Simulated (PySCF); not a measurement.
PySCF job for C2H6BF2N, SMILES CNB(F)CF, PBE/def2-TZVP. Geometry optimised at TPSSh-D3(BJ)/def2-SVP. This is a generated structure with no PubChem entry under its InChIKey; it may be hypothetical. Other conformers were not sampled.

```python
import numpy as np
from pyscf import gto, scf, dft, lo
from pyscf.data import radii
from pyscf.prop.polarizability import rks as pol

mol = gto.M(
    atom='''
    C    -0.71326781   -2.22783972   -0.00000000
    N    -0.65193821   -0.77934750   -0.00000000
    B     0.48542350    0.02538216    0.00000000
    F     1.72209188   -0.51844446    0.00000000
    C     0.34348415    1.60695647    0.00000000
    F    -1.00965518    1.97171904    0.00000000
    H     0.30830447   -2.63087983   -0.00000000
    H    -1.23546779   -2.61194626    0.89290838
    H    -1.23546779   -2.61194626   -0.89290838
    H    -1.54404601   -0.28963509   -0.00000000
    H     0.82494935    2.05937866   -0.88701805
    H     0.82494935    2.05937866    0.88701804
    ''',
    basis='def2-TZVP',
    charge=0,
    spin=0,
    symmetry=True,
    max_memory=1600,
    verbose=4,
)
mf = dft.RKS(mol, xc='pbe').density_fit(auxbasis='def2-universal-jkfit')
mf.grids.level = 3
mf.conv_tol = 1e-10
mf.max_cycle = 100
mf.kernel()
mf.analyze()

# [left out here: the lines that compute and print the populations, bond orders and multipoles]
```

Log of the run:

```
[...]
MO #186 (A" #64), energy= 4.95700302540181 occ= 0
MO #187 (A' #123), energy= 5.0897072089502 occ= 0
MO #188 (A' #124), energy= 5.16631063257514 occ= 0
MO #189 (A' #125), energy= 5.2328964989424 occ= 0
MO #190 (A' #126), energy= 5.31022259686281 occ= 0
MO #191 (A' #127), energy= 5.41564668443954 occ= 0
MO #192 (A' #128), energy= 5.64322029397716 occ= 0
MO #193 (A' #129), energy= 6.74782652928965 occ= 0
MO #194 (A" #65), energy= 6.74894488101209 occ= 0
MO #195 (A" #66), energy= 6.75441702477521 occ= 0
MO #196 (A' #130), energy= 6.7610125203795 occ= 0
MO #197 (A" #67), energy= 6.82865133763201 occ= 0
MO #198 (A' #131), energy= 6.82880279406551 occ= 0
MO #199 (A" #68), energy= 6.87860342360091 occ= 0
MO #200 (A' #132), energy= 6.88935433207772 occ= 0
MO #201 (A" #69), energy= 6.98231020122551 occ= 0
MO #202 (A' #133), energy= 7.05778831875273 occ= 0
MO #203 (A" #70), energy= 7.07135741435469 occ= 0
MO #204 (A' #134), energy= 7.11500043926976 occ= 0
MO #205 (A' #135), energy= 7.14723363210027 occ= 0
MO #206 (A' #136), energy= 7.32513812212146 occ= 0
MO #207 (A" #71), energy= 8.21040399352542 occ= 0
MO #208 (A' #137), energy= 8.22852754365909 occ= 0
MO #209 (A" #72), energy= 8.22958254454626 occ= 0
MO #210 (A' #138), energy= 8.30943837142937 occ= 0
MO #211 (A" #73), energy= 8.58817685526085 occ= 0
MO #212 (A" #74), energy= 8.60946262171781 occ= 0
MO #213 (A' #139), energy= 8.61951883909036 occ= 0
MO #214 (A' #140), energy= 8.75349179370141 occ= 0
MO #215 (A' #141), energy= 8.84185173419469 occ= 0
MO #216 (A' #142), energy= 8.86945870096849 occ= 0
MO #217 (A' #143), energy= 15.4710826919015 occ= 0
MO #218 (A' #144), energy= 22.0355181595383 occ= 0
MO #219 (A' #145), energy= 22.0905051611232 occ= 0
MO #220 (A' #146), energy= 31.9639375716215 occ= 0
MO #221 (A' #147), energy= 56.6157920184093 occ= 0
MO #222 (A' #148), energy= 56.7645926023764 occ= 0
 ** Mulliken pop on meta-lowdin orthogonal AOs  **
 ** Mulliken pop  **
pop of  0 C 1s            1.99985
pop of  0 C 2s            1.02551
pop of  0 C 3s            0.00259
pop of  0 C 4s            0.00097
pop of  0 C 5s            0.00005
pop of  0 C 2px           1.15759
pop of  0 C 2py           0.89872
pop of  0 C 2pz           1.14083
pop of  0 C 3px           0.00237
pop of  0 C 3py           0.00454
pop of  0 C 3pz           0.00230
pop of  0 C 4px           0.00041
pop of  0 C 4py           0.00065
pop of  0 C 4pz           0.00015
pop of  0 C 3dxy          0.00049
pop of  0 C 3dyz          0.00250
pop of  0 C 3dz^2         0.00122
pop of  0 C 3dxz          0.00093
pop of  0 C 3dx2-y2       0.00150
pop of  0 C 4dxy          0.00028
pop of  0 C 4dyz          0.00003
pop of  0 C 4dz^2         0.00009
pop of  0 C 4dxz          0.00019
pop of  0 C 4dx2-y2       0.00011
pop of  0 C 4f-3          0.00060
pop of  0 C 4f-2          0.00005
pop of  0 C 4f-1          0.00038
pop of  0 C 4f+0          0.00001
pop of  0 C 4f+1          0.00089
pop of  0 C 4f+2          0.00001
pop of  0 C 4f+3          0.00006
pop of  1 N 1s            1.99989
pop of  1 N 2s            1.21643
pop of  1 N 3s            0.00212
pop of  1 N 4s            0.00084
pop of  1 N 5s            0.00003
pop of  1 N 2px           1.29670
pop of  1 N 2py           1.17082
pop of  1 N 2pz           1.58642
pop of  1 N 3px           0.00161
pop of  1 N 3py           0.00228
pop of  1 N 3pz           0.01013
pop of  1 N 4px           0.00063
pop of  1 N 4py           0.00055
pop of  1 N 4pz           0.00018
pop of  1 N 3dxy          0.00090
pop of  1 N 3dyz          0.00035
pop of  1 N 3dz^2         0.00247
pop of  1 N 3dxz          0.00003
pop of  1 N 3dx2-y2       0.00067
pop of  1 N 4dxy          0.00018
pop of  1 N 4dyz          0.00009
pop of  1 N 4dz^2         0.00025
pop of  1 N 4dxz          0.00003
pop of  1 N 4dx2-y2       0.00020
pop of  1 N 4f-3          0.00088
pop of  1 N 4f-2          0.00002
pop of  1 N 4f-1          0.00039
pop of  1 N 4f+0          0.00032
pop of  1 N 4f+1          0.00043
pop of  1 N 4f+2          0.00000
pop of  1 N 4f+3          0.00006
pop of  2 B 1s            1.99954
pop of  2 B 2s            0.70663
pop of  2 B 3s            0.00632
pop of  2 B 4s            0.00033
pop of  2 B 5s            0.00072
pop of  2 B 2px           0.57701
pop of  2 B 2py           0.76346
pop of  2 B 2pz           0.54614
pop of  2 B 3px           0.01716
pop of  2 B 3py           0.01030
pop of  2 B 3pz           0.00287
pop of  2 B 4px           0.00172
pop of  2 B 4py           0.00140
pop of  2 B 4pz           0.00032
pop of  2 B 3dxy          0.00196
pop of  2 B 3dyz          0.00088
pop of  2 B 3dz^2         0.00087
pop of  2 B 3dxz          0.00641
pop of  2 B 3dx2-y2       0.00219
pop of  2 B 4dxy          0.00100
pop of  2 B 4dyz          0.00025
pop of  2 B 4dz^2         0.00014
pop of  2 B 4dxz          0.00039
pop of  2 B 4dx2-y2       0.00083
pop of  2 B 4f-3          0.00058
pop of  2 B 4f-2          0.00017
pop of  2 B 4f-1          0.00055
pop of  2 B 4f+0          0.00050
pop of  2 B 4f+1          0.00058
pop of  2 B 4f+2          0.00007
pop of  2 B 4f+3          0.00034
pop of  3 F 1s            1.99995
pop of  3 F 2s            1.77791
pop of  3 F 3s            0.00286
pop of  3 F 4s            0.00073
pop of  3 F 5s            0.00002
pop of  3 F 2px           1.75584
pop of  3 F 2py           1.89109
pop of  3 F 2pz           1.85854
pop of  3 F 3px           0.00078
pop of  3 F 3py           0.00330
pop of  3 F 3pz           0.00142
pop of  3 F 4px           0.00019
pop of  3 F 4py           0.00012
pop of  3 F 4pz           0.00011
pop of  3 F 3dxy          0.00221
pop of  3 F 3dyz          0.00023
pop of  3 F 3dz^2         0.00107
pop of  3 F 3dxz          0.00111
pop of  3 F 3dx2-y2       0.00204
pop of  3 F 4dxy          0.00032
pop of  3 F 4dyz          0.00003
pop of  3 F 4dz^2         0.00018
pop of  3 F 4dxz          0.00010
pop of  3 F 4dx2-y2       0.00029
pop of  3 F 4f-3          0.00015
pop of  3 F 4f-2          0.00002
pop of  3 F 4f-1          0.00001
pop of  3 F 4f+0          0.00002
pop of  3 F 4f+1          0.00007
pop of  3 F 4f+2          0.00002
pop of  3 F 4f+3          0.00006
pop of  4 C 1s            1.99985
pop of  4 C 2s            1.02009
pop of  4 C 3s            0.00401
pop of  4 C 4s            0.00101
pop of  4 C 5s            0.00007
pop of  4 C 2px           0.69292
pop of  4 C 2py           1.17631
pop of  4 C 2pz           1.13255
pop of  4 C 3px           0.00837
pop of  4 C 3py           0.00345
pop of  4 C 3pz           0.00418
pop of  4 C 4px           0.00062
pop of  4 C 4py           0.00037
pop of  4 C 4pz           0.00023
pop of  4 C 3dxy          0.00234
pop of  4 C 3dyz          0.00060
pop of  4 C 3dz^2         0.00122
pop of  4 C 3dxz          0.00373
pop of  4 C 3dx2-y2       0.00250
pop of  4 C 4dxy          0.00040
pop of  4 C 4dyz          0.00033
pop of  4 C 4dz^2         0.00016
pop of  4 C 4dxz          0.00004
pop of  4 C 4dx2-y2       0.00021
pop of  4 C 4f-3          0.00054
pop of  4 C 4f-2          0.00008
pop of  4 C 4f-1          0.00057
pop of  4 C 4f+0          0.00006
pop of  4 C 4f+1          0.00067
pop of  4 C 4f+2          0.00010
pop of  4 C 4f+3          0.00026
pop of  5 F 1s            1.99995
pop of  5 F 2s            1.85336
pop of  5 F 3s            0.00402
pop of  5 F 4s            0.00043
pop of  5 F 5s            0.00002
pop of  5 F 2px           1.54557
pop of  5 F 2py           1.93450
pop of  5 F 2pz           1.96563
pop of  5 F 3px           0.00140
pop of  5 F 3py           0.00339
pop of  5 F 3pz           0.00344
pop of  5 F 4px           0.00010
pop of  5 F 4py           0.00010
pop of  5 F 4pz           0.00007
pop of  5 F 3dxy          0.00129
pop of  5 F 3dyz          0.00012
pop of  5 F 3dz^2         0.00082
pop of  5 F 3dxz          0.00085
pop of  5 F 3dx2-y2       0.00192
pop of  5 F 4dxy          0.00011
pop of  5 F 4dyz          0.00002
pop of  5 F 4dz^2         0.00009
pop of  5 F 4dxz          0.00007
pop of  5 F 4dx2-y2       0.00019
pop of  5 F 4f-3          0.00007
pop of  5 F 4f-2          0.00001
pop of  5 F 4f-1          0.00001
pop of  5 F 4f+0          0.00002
pop of  5 F 4f+1          0.00005
pop of  5 F 4f+2          0.00002
pop of  5 F 4f+3          0.00007
pop of  6 H 1s            0.85949
pop of  6 H 2s            0.00489
pop of  6 H 3s            0.00274
pop of  6 H 2px           0.00055
pop of  6 H 2py           0.00019
pop of  6 H 2pz           0.00008
pop of  7 H 1s            0.87502
pop of  7 H 2s            0.00390
pop of  7 H 3s            0.00256
pop of  7 H 2px           0.00020
pop of  7 H 2py           0.00021
pop of  7 H 2pz           0.00046
pop of  8 H 1s            0.87502
pop of  8 H 2s            0.00390
pop of  8 H 3s            0.00256
pop of  8 H 2px           0.00020
pop of  8 H 2py           0.00021
pop of  8 H 2pz           0.00046
pop of  9 H 1s            0.73847
pop of  9 H 2s            0.00577
pop of  9 H 3s            0.00435
pop of  9 H 2px           0.00048
pop of  9 H 2py           0.00033
pop of  9 H 2pz           0.00135
pop of  10 H 1s           0.86475
pop of  10 H 2s           0.00490
pop of  10 H 3s           0.00271
pop of  10 H 2px          0.00026
pop of  10 H 2py          0.00028
pop of  10 H 2pz          0.00055
pop of  11 H 1s           0.86475
pop of  11 H 2s           0.00490
pop of  11 H 3s           0.00271
pop of  11 H 2px          0.00026
pop of  11 H 2py          0.00028
pop of  11 H 2pz          0.00055
 [note: PySCF takes these on meta-Lowdin orbitals]
 ** Mulliken atomic charges  **
charge of    0C =     -0.24586
charge of    1N =     -0.29589
charge of    2B =      0.34834
charge of    3F =     -0.30079
charge of    4C =     -0.05783
charge of    5F =     -0.31771
charge of    6H =      0.13206
charge of    7H =      0.11766
charge of    8H =      0.11766
charge of    9H =      0.24926
charge of   10H =      0.12655
charge of   11H =      0.12655
Dipole moment(X, Y, Z, Debye): -0.71696, -1.04857, -0.00000
Mulliken charges [-0.2813 -0.2387  0.1982 -0.2486 -0.0424 -0.2342  0.1449  0.1276  0.1276
  0.2241  0.1114  0.1114] spin [0. 0. 0. 0. 0. 0. 0. 0. 0. 0. 0. 0.]
lowdin charges [-0.3061  0.1713 -0.853   0.3136 -0.2684  0.0845  0.1321  0.1166  0.1166
  0.2061  0.1433  0.1433] spin [0. 0. 0. 0. 0. 0. 0. 0. 0. 0. 0. 0.]
meta_lowdin charges [-0.2459 -0.2959  0.3483 -0.3008 -0.0578 -0.3177  0.1321  0.1177  0.1177
  0.2493  0.1266  0.1266] spin [0. 0. 0. 0. 0. 0. 0. 0. 0. 0. 0. 0.]
IAO charges [-0.3184 -0.3912  0.4508 -0.3218 -0.1417 -0.3255  0.1614  0.1463  0.1463
  0.2825  0.1557  0.1557] spin [0. 0. 0. 0. 0. 0. 0. 0. 0. 0. 0. 0.]
bond order C1-N2: Mayer 0.933, Wiberg (Lowdin) 1.319
bond order C1-B3: Mayer 0.038, Wiberg (Lowdin) 0.242
bond order N2-B3: Mayer 1.417, Wiberg (Lowdin) 1.742
bond order N2-F4: Mayer 0.003, Wiberg (Lowdin) 0.102
bond order B3-F4: Mayer 1.181, Wiberg (Lowdin) 2.001
bond order N2-C5: Mayer -0.005, Wiberg (Lowdin) 0.138
bond order B3-C5: Mayer 1.017, Wiberg (Lowdin) 1.196
bond order B3-F6: Mayer 0.017, Wiberg (Lowdin) 0.153
bond order C5-F6: Mayer 0.967, Wiberg (Lowdin) 1.594
bond order C1-H7: Mayer 0.971, Wiberg (Lowdin) 0.906
bond order C1-H8: Mayer 0.962, Wiberg (Lowdin) 0.923
bond order C1-H9: Mayer 0.962, Wiberg (Lowdin) 0.923
bond order N2-H10: Mayer 0.897, Wiberg (Lowdin) 0.816
bond order B3-H10: Mayer 0.019, Wiberg (Lowdin) 0.138
bond order B3-H11: Mayer 0.019, Wiberg (Lowdin) 0.117
bond order C5-H11: Mayer 0.936, Wiberg (Lowdin) 0.851
bond order B3-H12: Mayer 0.019, Wiberg (Lowdin) 0.117
bond order C5-H12: Mayer 0.936, Wiberg (Lowdin) 0.851
dipole / D [-0.717  -1.0486 -0.    ] traceless quadrupole (Buckingham) / D A [[-2.2578  7.398  -0.    ]
 [ 7.398   1.4535 -0.    ]
 [-0.     -0.      0.8043]]
ESP charges [-0.2918 -0.2884  0.3655 -0.2479 -0.2638 -0.1986  0.1421  0.1101  0.1101
  0.2696  0.1465  0.1465]
Isotropic polarizability 49.3228424619
Polarizability anisotropy 16.3048652884
 [note: PySCF forms this from the diagonal elements only (xx 49.63, yy 58.58, zz 39.76 bohr^3); in this frame xy is 7.02 bohr^3, so the rotation-invariant anisotropy is larger]
```

The calculation finished and met its thresholds.

Cost: roughly 80 core-seconds.
